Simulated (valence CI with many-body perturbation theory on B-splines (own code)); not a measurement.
The numbers below are computed, except where a source is named.
# Sensitivity of CI+MBPT for Lr⁷¹⁺

Method: valence CI with perturbative core correlation (CI+MBPT): four valence electrons over a frozen Dirac-Fock core [Ar] 3d10, a basis of 6 s, 6 p, 5 d, 3 f, 1 g functions for each j, with the one-electron correlation potential Σ1 (screened to all orders), the two-electron term Σ2, the three-electron term Σ3, Breit, model QED; selected single and double excitations, second order for the rest, scaled by the run's own slope (own B-spline code, finite nucleus).

No measured spectrum was set against this ion. As an estimate, large intervals hold to a few tenths of a per cent, small ones and those within an open d or f shell to about a per cent.

The reference run has the lowest level (4s^2 4p1/2^2) J=0 and an ionisation energy of 5925.73 eV. Its largest variational space holds 9999 state functions.

Levels are named by their leading jj configuration (3d3/2^4 stands for four electrons in 3d with j = 3/2), which in mixed levels can hold well under half, so a name can repeat and another be missing.

Changed runs:
A. logarithmic knot step 0.27 → 0.33
B. selection threshold (hartree) 2e-08 → 2e-07
C. factor on the speed of light 1 → 10; QED terms on → off
D. highest l in the core sums 6 → 2 (bad on purpose)

Excitation energies of the reference run in cm⁻¹, and shifts in cm⁻¹:

```csv
Level,Reference,A,B,C,D
(4s^2 4p1/2 4p3/2) J=1,4661270,-10,0,-4647208,-2422
(4s^2 4p1/2 4p3/2) J=2,4713510,-10,+0.1,-4681722,-2028
(4s 4p1/2^2 4p3/2) J=2,6132080,-11,0,,-2785
(4s 4p1/2^2 4p3/2) J=1,6312530,-11,+0.1,-5178304,+1777
(4s^2 4p1/2 4d3/2) J=2,6754150,-12,-0.1,,-862
(4s^2 4p1/2 4d3/2) J=1,7008120,-12,0,,+8047
(4s^2 4p1/2 4d5/2) J=2,7791660,-12,-0.1,,+3472
(4s^2 4p1/2 4d5/2) J=3,7808210,-12,-0.1,,+2493
(4s 4p1/2^2 4d3/2) J=1,8241340,-13,0,,-701
(4s 4p1/2^2 4d3/2) J=2,8295450,-13,-0.1,,-415
(4s 4p1/2^2 4d5/2) J=3,9244560,-13,-0.2,,+2112
(4s 4p1/2^2 4d5/2) J=2,9349100,-13,-0.3,,+3354
Ionisation energy (eV),5925.73,-0.0027,0,-724.05,-0.69
```

A blank means that the level has no clear partner in that run.

Cost: 5 timed runs behind this took 15 to 24 s of wall time each (median 22 s), on one thread of Intel Xeon Platinum 8488C (Sapphire Rapids). The hosts were shared with other jobs.
